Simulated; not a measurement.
Someone proposes this structure and relaxes it. Cl2H4O2Si2, drawn as O[Si@H](Cl)O[SiH2]Cl.

```xyz
10

Si     1.4908     0.3103    -0.2794
Cl    -0.6469    -2.5083     0.6544
O     -1.3983     0.4994     1.1188
Si    -1.1327    -0.6319    -0.1475
O      0.1019    -0.0848    -1.2233
Cl     1.3685     2.2995     0.3673
H      1.6553    -0.5826     0.8801
H      2.6873     0.1693    -1.1219
H     -1.7454     1.3072     0.6631
H     -2.3806    -0.7781    -0.9115
```
Charge 0, spin multiplicity 1.

Task: Describe the outcome of relaxing it with PBE0-D3(BJ)/def2-TZVP, restricted as run.

Result: After 40 energy evaluations the energy has fallen by 0.80 eV and the intended bonds are there. The end point (C1): minimum.

Final geometry:
```xyz
10

Si     1.6634     0.2706    -0.3087
Cl    -0.9749    -1.8431     1.4229
O     -2.0763     0.7117     0.2260
Si    -1.2594    -0.6221    -0.2008
O      0.2143    -0.2774    -0.8056
Cl     1.3808     1.7050     1.1412
H      2.4569    -0.8158     0.2983
H      2.3438     0.9065    -1.4521
H     -1.6997     1.2855     0.8969
H     -2.0488    -1.3210    -1.2180
```

Bonds are judged by distance (1.2 times the sum of covalent radii, 1.32 for bridging hydrogen, 1.5 where pieces are held stiffly; atoms across a flat four-ring of two O, N, S or halogen bridges, and doubly bridged s-block atoms, are not joined).
